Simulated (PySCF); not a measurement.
Isomers of C3H9N3Si2.

All values: PBE0/def2-SVPD (PySCF) at GFN2-xTB geometries, gas phase, one conformer each. Core orbitals are frozen in the response; Δα² is half the sum of the squared differences of the principal polarisabilities.

(1) Rank by polarisability anisotropy Δα, lowest first.
A. `[N:1]#[C:2][C@@H:3]1[CH2:4][Si@@H:5]([NH2:6])[NH:7][SiH2:8]1` with C4–Si5–N6–H -62° and 160°, C2–C3–C4–Si5 -160°, C3–C4–Si5–N6 -87°, C4–Si5–N7–Si8 -6°, Si5–N7–Si8–C3 -12°
B. `[N:1]#[C:2][Si@H:3]1[NH:4][CH2:5][CH2:6][NH:7][SiH2:8]1` with C2–Si3–N4–C5 160°, Si3–N4–C5–C6 -64°, N4–C5–C6–N7 73°, C5–C6–N7–Si8 -66°
C. `[CH3:1][N:2]1[CH2:3][Si@H:4]([C:5]#[N:6])[NH:7][SiH2:8]1` with C1–N2–C3–Si4 179°, N2–C3–Si4–C5 126°, C3–Si4–N7–Si8 -5°, Si4–N7–Si8–N2 -2°
D. `[N:1]#[C:2][Si:3]([NH2:4])([NH2:5])[SiH:6]1[CH2:7][CH2:8]1` with C2–Si3–N4–H 78° and -64°, C2–Si3–N5–H 173° and -48°, C2–Si3–Si6–C7 -141°
E. `[N:1]#[C:2][C@@H:3]1[CH2:4][Si@H:5]1[SiH:6]([NH2:7])[NH2:8]` with C4–Si5–Si6–N7 -38°, Si5–Si6–N7–H -47° and 173°, Si5–Si6–N8–H 165° and -56°
F. `[CH2:1]=[N:2][Si@H:3]([C:4]#[N:5])[N:6]([CH3:7])[SiH3:8]` with C1–N2–Si3–C4 -120°, N2–Si3–N6–C7 160°

(2) Rank by HOMO energy, lowest first.
A. `[N:1]#[C:2][Si@H:3]1[NH:4][CH2:5][CH2:6][NH:7][SiH2:8]1` with C2–Si3–N4–C5 160°, Si3–N4–C5–C6 -64°, N4–C5–C6–N7 73°, C5–C6–N7–Si8 -66°
B. `[CH3:1][N:2]1[CH2:3][Si@H:4]([C:5]#[N:6])[NH:7][SiH2:8]1` with C1–N2–C3–Si4 179°, N2–C3–Si4–C5 126°, C3–Si4–N7–Si8 -5°, Si4–N7–Si8–N2 -2°
C. `[N:1]#[C:2][Si@@H:3]1[NH:4][CH2:5][CH2:6][N:7]1[SiH3:8]` with C2–Si3–N4–C5 -135°, Si3–N4–C5–C6 33°, N4–C5–C6–N7 -35°, C5–C6–N7–Si8 -168°
D. `[CH2:1]=[N:2][Si@H:3]([C:4]#[N:5])[N:6]([CH3:7])[SiH3:8]` with C1–N2–Si3–C4 -120°, N2–Si3–N6–C7 160°
E. `[SiH3:1][CH2:2][SiH2:3][c:4]1[n:5][cH:6][n:7][nH:8]1` with Si1–C2–Si3–C4 -63°, C2–Si3–C4–N5 -18°
F. `[N:1]#[C:2][C@@H:3]1[CH2:4][Si@H:5]([NH2:6])[NH:7][SiH2:8]1` with C4–Si5–N6–H -168° and 56°, C2–C3–C4–Si5 -162°, C3–C4–Si5–N6 141°, C4–Si5–N7–Si8 -5°, Si5–N7–Si8–C3 -14°

(3) Rank by dipole moment, highest first.
A. `[CH2:1]=[N:2][Si@H:3]([C:4]#[N:5])[N:6]([CH3:7])[SiH3:8]` with C1–N2–Si3–C4 -120°, N2–Si3–N6–C7 160°
B. `[SiH3:1][CH2:2][SiH2:3][c:4]1[n:5][cH:6][n:7][nH:8]1` with Si1–C2–Si3–C4 -63°, C2–Si3–C4–N5 -18°
C. `[N:1]#[C:2][C@@H:3]1[CH2:4][Si@@H:5]1[SiH:6]([NH2:7])[NH2:8]` with C4–Si5–Si6–N7 107°, Si5–Si6–N7–H -61° and 163°, Si5–Si6–N8–H 169° and -52°
D. `[CH2:1]=[CH:2][N:3]([SiH3:4])[Si@H:5]([NH2:6])[C:7]#[N:8]` with C1–C2–N3–Si4 7°, C2–N3–Si5–N6 97°, N3–Si5–N6–H 67° and -80°
E. `[N:1]#[C:2][Si@H:3]1[NH:4][CH2:5][CH2:6][NH:7][SiH2:8]1` with C2–Si3–N4–C5 160°, Si3–N4–C5–C6 -64°, N4–C5–C6–N7 73°, C5–C6–N7–Si8 -66°
F. `[N:1]#[C:2][C@@H:3]1[CH2:4][Si@H:5]([NH2:6])[NH:7][SiH2:8]1` with C4–Si5–N6–H -168° and 56°, C2–C3–C4–Si5 -162°, C3–C4–Si5–N6 141°, C4–Si5–N7–Si8 -5°, Si5–N7–Si8–C3 -14°

Results:

(1) F (3.78 Å³), B (4.07 Å³), C (4.30 Å³), A (4.66 Å³), D (5.34 Å³), E (7.87 Å³).

(2) E (-7.84 eV), F (-7.64 eV), D (-7.30 eV), C (-7.14 eV), A (-6.95 eV), B (-6.64 eV).

(3) F (5.76 D), E (5.10 D), A (4.34 D), D (4.14 D), C (3.61 D), B (2.31 D).

All values together:

| SMILES | μ (D) | HOMO (eV) | LUMO (eV) | α (Å³) | Δα (Å³) |
| --- | --- | --- | --- | --- | --- |
| N#C[Si@H]1NCCN[SiH2]1 | 5.10 | -6.95 | -0.96 | 15.35 | 4.07 |
| N#C[C@@H]1C[Si@@H](N)N[SiH2]1 | 5.93 | -7.69 | -0.05 | 14.87 | 4.66 |
| N#C[C@@H]1C[Si@@H]1[SiH](N)N | 3.61 | -7.23 | -0.98 | 16.06 | 4.80 |
| N#C[Si@@H]1NCCN1[SiH3] | 4.59 | -7.14 | -0.82 | 14.77 | 3.24 |
| N#C[C@@H]1C[Si@H]1[SiH](N)N | 6.92 | -7.18 | -1.10 | 16.57 | 7.87 |
| C=CN([SiH3])[Si@H](N)C#N | 4.14 | -6.65 | -0.66 | 15.55 | 5.01 |
| C=N[Si@H](C#N)N(C)[SiH3] | 4.34 | -7.30 | -1.66 | 15.37 | 3.78 |
| N#C[Si](N)(N)[SiH]1CC1 | 4.08 | -7.06 | -0.89 | 16.25 | 5.34 |
| C=N[Si@@](C)(N)[SiH2]C#N | 3.68 | -7.02 | -1.09 | 16.16 | 4.21 |
| N#C[C@@H]1C[Si@H](N)N[SiH2]1 | 5.76 | -7.64 | -0.08 | 14.85 | 4.58 |
| CN1C[Si@H](C#N)N[SiH2]1 | 3.88 | -6.64 | -0.78 | 14.87 | 4.30 |
| [SiH3]C[SiH2]c1ncn[nH]1 | 2.31 | -7.84 | -0.52 | 15.75 | 4.86 |

Conformers: `[N:1]#[C:2][Si@H:3]1[NH:4][CH2:5][CH2:6][NH:7][SiH2:8]1` with C2–Si3–N4–C5 160°, Si3–N4–C5–C6 -64°, N4–C5–C6–N7 73°, C5–C6–N7–Si8 -66°; `[N:1]#[C:2][C@@H:3]1[CH2:4][Si@@H:5]([NH2:6])[NH:7][SiH2:8]1` with C4–Si5–N6–H -62° and 160°, C2–C3–C4–Si5 -160°, C3–C4–Si5–N6 -87°, C4–Si5–N7–Si8 -6°, Si5–N7–Si8–C3 -12°; `[N:1]#[C:2][C@@H:3]1[CH2:4][Si@@H:5]1[SiH:6]([NH2:7])[NH2:8]` with C4–Si5–Si6–N7 107°, Si5–Si6–N7–H -61° and 163°, Si5–Si6–N8–H 169° and -52°; `[N:1]#[C:2][Si@@H:3]1[NH:4][CH2:5][CH2:6][N:7]1[SiH3:8]` with C2–Si3–N4–C5 -135°, Si3–N4–C5–C6 33°, N4–C5–C6–N7 -35°, C5–C6–N7–Si8 -168°; `[N:1]#[C:2][C@@H:3]1[CH2:4][Si@H:5]1[SiH:6]([NH2:7])[NH2:8]` with C4–Si5–Si6–N7 -38°, Si5–Si6–N7–H -47° and 173°, Si5–Si6–N8–H 165° and -56°; `[CH2:1]=[CH:2][N:3]([SiH3:4])[Si@H:5]([NH2:6])[C:7]#[N:8]` with C1–C2–N3–Si4 7°, C2–N3–Si5–N6 97°, N3–Si5–N6–H 67° and -80°; `[CH2:1]=[N:2][Si@H:3]([C:4]#[N:5])[N:6]([CH3:7])[SiH3:8]` with C1–N2–Si3–C4 -120°, N2–Si3–N6–C7 160°; `[N:1]#[C:2][Si:3]([NH2:4])([NH2:5])[SiH:6]1[CH2:7][CH2:8]1` with C2–Si3–N4–H 78° and -64°, C2–Si3–N5–H 173° and -48°, C2–Si3–Si6–C7 -141°; `[CH2:1]=[N:2][Si@@:3]([CH3:4])([NH2:5])[SiH2:6][C:7]#[N:8]` with C1–N2–Si3–C4 117°, N2–Si3–N5–H 59° and -75°, N2–Si3–Si6–C7 34°; `[N:1]#[C:2][C@@H:3]1[CH2:4][Si@H:5]([NH2:6])[NH:7][SiH2:8]1` with C4–Si5–N6–H -168° and 56°, C2–C3–C4–Si5 -162°, C3–C4–Si5–N6 141°, C4–Si5–N7–Si8 -5°, Si5–N7–Si8–C3 -14°; `[CH3:1][N:2]1[CH2:3][Si@H:4]([C:5]#[N:6])[NH:7][SiH2:8]1` with C1–N2–C3–Si4 179°, N2–C3–Si4–C5 126°, C3–Si4–N7–Si8 -5°, Si4–N7–Si8–N2 -2°; `[SiH3:1][CH2:2][SiH2:3][c:4]1[n:5][cH:6][n:7][nH:8]1` with Si1–C2–Si3–C4 -63°, C2–Si3–C4–N5 -18°.

Run times: 12 timed runs behind this (TDDFT PBE0/def2-SVPD; inputs of 17 atoms) took 93 s to 2.4 min of wall time each (median 1.8 min), on one thread of Arm Neoverse N1 or Intel Xeon at 2.5 GHz. The hosts were shared with other jobs.
